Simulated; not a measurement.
Sg V, 102 electrons, occupied as [Rn] 5f14 6d2 (the NIST ground configuration). Method: Dirac Kohn-Sham, BLYP, spin-unpolarised, spherical densities, point nucleus; open shells fill j = l - 1/2 first; computed with a radial shooting solver on a logarithmic mesh with Libxc functionals.

Unscreened Slater integrals over Kohn-Sham orbitals (eV). Large and small components are both included. Empty in this configuration: 6d5/2.

integral,value
"F0(6d3/2,6d3/2)",13.237
"F2(6d3/2,6d3/2)",7.1589
"F0(6d3/2,5f7/2)",16.275
"F2(6d3/2,5f7/2)",5.2289
"G3(6d3/2,5f7/2)",1.9288
"G5(6d3/2,5f7/2)",1.5034
"F0(6d3/2,5f5/2)",16.332
"F2(6d3/2,5f5/2)",5.1040
"G1(6d3/2,5f5/2)",2.1549
"G3(6d3/2,5f5/2)",1.7997
"F0(6d3/2,6p3/2)",14.796
"F2(6d3/2,6p3/2)",7.5965
"G1(6d3/2,6p3/2)",9.0641
"G3(6d3/2,6p3/2)",5.6945
"F0(6d3/2,6d5/2)",12.914
"F2(6d3/2,6d5/2)",6.9749
"G2(6d3/2,6d5/2)",6.9494
"G4(6d3/2,6d5/2)",4.6820
"F0(5f7/2,5f7/2)",28.263
"F2(5f7/2,5f7/2)",14.219
"F4(5f7/2,5f7/2)",9.3840
"F6(5f7/2,5f7/2)",6.9326
"F0(5f7/2,5f5/2)",28.630
"F2(5f7/2,5f5/2)",14.403
"F4(5f7/2,5f5/2)",9.5087
"G2(5f7/2,5f5/2)",14.369
"G4(5f7/2,5f5/2)",9.4902
"G6(5f7/2,5f5/2)",7.0137
"F0(5f7/2,6p3/2)",20.241
"F2(5f7/2,6p3/2)",8.1904
"G2(5f7/2,6p3/2)",4.3041
"G4(5f7/2,6p3/2)",3.3406
"F0(5f7/2,6d5/2)",15.597
"F2(5f7/2,6d5/2)",4.7561
"F4(5f7/2,6d5/2)",2.4067
"G1(5f7/2,6d5/2)",1.9397
"G3(5f7/2,6d5/2)",1.6373
"G5(5f7/2,6d5/2)",1.2883
"F0(5f5/2,5f5/2)",29.013
"F2(5f5/2,5f5/2)",14.608
"F4(5f5/2,5f5/2)",9.6514
"F0(5f5/2,6p3/2)",20.355
"F2(5f5/2,6p3/2)",8.0636
"G2(5f5/2,6p3/2)",4.0465
"G4(5f5/2,6p3/2)",3.1717
"F0(5f5/2,6d5/2)",15.647
"F2(5f5/2,6d5/2)",4.6367
"F4(5f5/2,6d5/2)",2.3124
"G1(5f5/2,6d5/2)",1.7678
"G3(5f5/2,6d5/2)",1.5246
"G5(5f5/2,6d5/2)",1.2081
"F0(6p3/2,6p3/2)",17.313
"F2(6p3/2,6p3/2)",9.5174
"F0(6p3/2,6d5/2)",14.310
"F2(6p3/2,6d5/2)",7.1606
"G1(6p3/2,6d5/2)",8.1921
"G3(6p3/2,6d5/2)",5.1612
"F0(6d5/2,6d5/2)",12.619
"F2(6d5/2,6d5/2)",6.8388
"F4(6d5/2,6d5/2)",4.6067

Run time: the run behind this took 0.12 s of wall time on one thread (processor not recorded).
